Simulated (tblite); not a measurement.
Compound: C4H7Cl2NSi2.
Numbering: `[CH2:1]=[CH:2][C:3]([Cl:4])([Cl:5])[SiH2:6][SiH2:7][C:8]#[N:9]` (hydrogens: H10, H11 on C1; H12 on C2; H13, H14 on Si6; H15, H16 on Si7)

Computed with GFN2-xTB (tblite), gas phase: L-BFGS steps from a force-field or distance-geometry start until the largest atomic force falls under 0.01 eV/Å.

Step 41: E = -748.8950 eV
```
atom  x, y, z in Å  |  force x, y, z in eV/Å
C1     -3.2866    0.4716    0.2767   -0.040  -0.048  -0.013
C2     -2.1703    0.2509   -0.3940   -0.039  -0.010  -0.012
C3     -0.9635   -0.4463    0.0886   -0.016  -0.100   0.042
Cl4    -1.2086   -1.2169    1.6760    0.016  -0.028   0.005
Cl5    -0.5705   -1.7529   -1.1037    0.007  -0.001   0.013
Si6     0.6305    0.6446    0.2380    0.011   0.063  -0.028
Si7     2.4514   -0.7789    0.4303    0.048   0.029   0.019
C8      3.7911    0.2937    1.1769    0.011  -0.024  -0.003
N9      4.6040    0.9657    1.6258   -0.047  -0.032  -0.020
H10    -3.4465    0.1187    1.2794    0.064   0.002   0.065
H11    -4.1050    1.0033   -0.1714   -0.034   0.065  -0.033
H12    -2.0706    0.5964   -1.4136    0.043   0.049  -0.019
H13     0.6215    1.4212   -1.0088    0.021   0.034   0.004
H14     0.3599    1.5650    1.3480   -0.030  -0.027  -0.035
H15     2.3379   -1.9291    1.3349   -0.004   0.047  -0.037
H16     3.0177   -1.1981   -0.8596   -0.013  -0.017   0.052
```

Step 42: E = -748.8967 eV
```
atom  x, y, z in Å  |  force x, y, z in eV/Å
C1     -3.2814    0.4712    0.2816   -0.040  -0.058   0.003
C2     -2.1720    0.2444   -0.3982   -0.047   0.001  -0.021
C3     -0.9596   -0.4454    0.0807   -0.009  -0.094  -0.028
Cl4    -1.1938   -1.2232    1.6611   -0.001  -0.048   0.068
Cl5    -0.5562   -1.7474   -1.1168    0.001   0.016   0.014
Si6     0.6267    0.6566    0.2326    0.022   0.036  -0.019
Si7     2.4425   -0.7724    0.4375    0.061   0.021   0.010
C8      3.7941    0.2883    1.1794    0.002  -0.026  -0.005
N9      4.6164    0.9496    1.6270   -0.044  -0.025  -0.018
H10    -3.4262    0.1250    1.2886    0.043   0.006   0.080
H11    -4.1063    0.9985   -0.1605   -0.019   0.056  -0.029
H12    -2.0849    0.5825   -1.4207    0.062   0.049  -0.041
H13     0.6188    1.4355   -1.0115    0.021   0.037  -0.006
H14     0.3465    1.5701    1.3446   -0.031  -0.010  -0.023
H15     2.3224   -1.9183    1.3472   -0.009   0.051  -0.035
H16     3.0054   -1.2061   -0.8492   -0.013  -0.011   0.051
```

Step 43: E = -748.8986 eV
```
atom  x, y, z in Å  |  force x, y, z in eV/Å
C1     -3.2759    0.4702    0.2860   -0.031  -0.055   0.014
C2     -2.1731    0.2378   -0.4027   -0.043   0.002  -0.023
C3     -0.9557   -0.4474    0.0722   -0.004  -0.051  -0.087
Cl4    -1.1780   -1.2291    1.6488   -0.019  -0.063   0.114
Cl5    -0.5444   -1.7453   -1.1277   -0.004   0.024   0.008
Si6     0.6228    0.6684    0.2262    0.018  -0.009  -0.009
Si7     2.4344   -0.7651    0.4441    0.043   0.011  -0.007
C8      3.7966    0.2828    1.1815   -0.002  -0.022  -0.003
N9      4.6269    0.9338    1.6287   -0.024  -0.006  -0.009
H10    -3.4051    0.1286    1.2969    0.017   0.014   0.074
H11    -4.1055    0.9976   -0.1493    0.007   0.033  -0.013
H12    -2.0954    0.5719   -1.4272    0.071   0.040  -0.046
H13     0.6146    1.4511   -1.0144    0.021   0.040  -0.018
H14     0.3304    1.5731    1.3406   -0.030   0.009  -0.009
H15     2.3071   -1.9058    1.3586   -0.015   0.043  -0.024
H16     2.9927   -1.2140   -0.8387   -0.005  -0.009   0.036
```

Step 44: E = -748.9002 eV
```
atom  x, y, z in Å  |  force x, y, z in eV/Å
C1     -3.2709    0.4685    0.2895   -0.015  -0.040   0.014
C2     -2.1734    0.2325   -0.4069   -0.025  -0.005  -0.017
C3     -0.9524   -0.4517    0.0640   -0.004   0.001  -0.099
Cl4    -1.1643   -1.2335    1.6419   -0.031  -0.063   0.114
Cl5    -0.5370   -1.7469   -1.1349   -0.006   0.021  -0.003
Si6     0.6193    0.6775    0.2196    0.000  -0.045  -0.001
Si7     2.4285   -0.7583    0.4486    0.004   0.003  -0.025
C8      3.7977    0.2784    1.1828    0.002  -0.013   0.000
N9      4.6340    0.9209    1.6305    0.005   0.018   0.005
H10    -3.3873    0.1292    1.3034   -0.008   0.022   0.052
H11    -4.1019    1.0004   -0.1398    0.028   0.004   0.010
H12    -2.1000    0.5668   -1.4321    0.066   0.025  -0.034
H13     0.6097    1.4658   -1.0170    0.021   0.035  -0.021
H14     0.3140    1.5736    1.3367   -0.026   0.022  -0.001
H15     2.2947   -1.8936    1.3669   -0.022   0.026  -0.005
H16     2.9818   -1.2208   -0.8297    0.009  -0.010   0.009
```

Problem. Estimate the geometry and energy of step 45. (The exact step hangs on the optimiser's Hessian estimate; all steps are aligned on step 44, rigid shifts and turns removed.)

Solution. E = -748.9013 eV, largest force 0.085 eV/Å
```
atom  x, y, z in Å  |  force x, y, z in eV/Å
C1     -3.2676    0.4664    0.2916    0.002  -0.019   0.007
C2     -2.1731    0.2294   -0.4095   -0.004  -0.013  -0.011
C3     -0.9506   -0.4560    0.0579   -0.009   0.027  -0.059
Cl4    -1.1569   -1.2361    1.6413   -0.030  -0.044   0.066
Cl5    -0.5346   -1.7503   -1.1376   -0.007   0.012  -0.011
Si6     0.6169    0.6815    0.2149   -0.020  -0.048   0.002
Si7     2.4254   -0.7537    0.4502   -0.026  -0.003  -0.031
C8      3.7974    0.2766    1.1833    0.011  -0.004   0.003
N9      4.6369    0.9140    1.6319    0.023   0.033   0.013
H10    -3.3774    0.1281    1.3072   -0.022   0.024   0.024
H11    -4.0972    1.0045   -0.1342    0.034  -0.015   0.027
H12    -2.0989    0.5671   -1.4344    0.050   0.009  -0.012
H13     0.6064    1.4757   -1.0188    0.022   0.022  -0.011
H14     0.3023    1.5724    1.3339   -0.020   0.023  -0.003
H15     2.2878   -1.8854    1.3704   -0.027   0.008   0.013
H16     2.9756   -1.2252   -0.8245    0.023  -0.014  -0.018
```

The energy changes by -0.0011 eV. The first-order estimate −F·Δx gives -0.0016 eV and the mean of the old and new forces, exact on a quadratic surface, -0.0011 eV. The step makes an angle of 76° with the force vector and moves no atom by more than 0.012 Å.

The cost below is that of the whole relaxation. Time: 0.91 s wall. Hardware: AMD EPYC 9R45, one thread, shared host.
